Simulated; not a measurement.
Task: All-electron atom: Ra83+ in [He] 2s2 2p1 (the NIST ground configuration). All-electron calculation, non-relativistic Kohn-Sham, PBE, spin-polarised, spherical densities, point nucleus; open shells are filled with parallel spins first (spin-orbit coupling, left out, can overturn this in heavy ions); relativity is left out, which matters for an element this heavy. Program: a radial shooting solver on a logarithmic mesh with Libxc functionals. Some entries of the table are withheld. Estimate them.

orbital,occ.,eigenvalue (hartree),<r> (bohr)
1s up,1,-3741.445,0.01715
1s down,1,-3740.519,0.01714
2s up,1,-903.1788,0.06957
2s down,1,-901.5821,0.06963
2p up,1,-894.6839,0.05836
2p down,0,-892.7085,0.05842
3s up,0,(1),0.1581
3s down,0,(2),0.1583
3p up,0,-392.0100,0.1473
3p down,0,-391.5134,0.1475

Result: 
(1) 3s up eigenvalue (hartree): -394.8744
(2) 3s down eigenvalue (hartree): -394.4314

Run time: the run behind this took 0.06 s on one thread (processor not recorded).
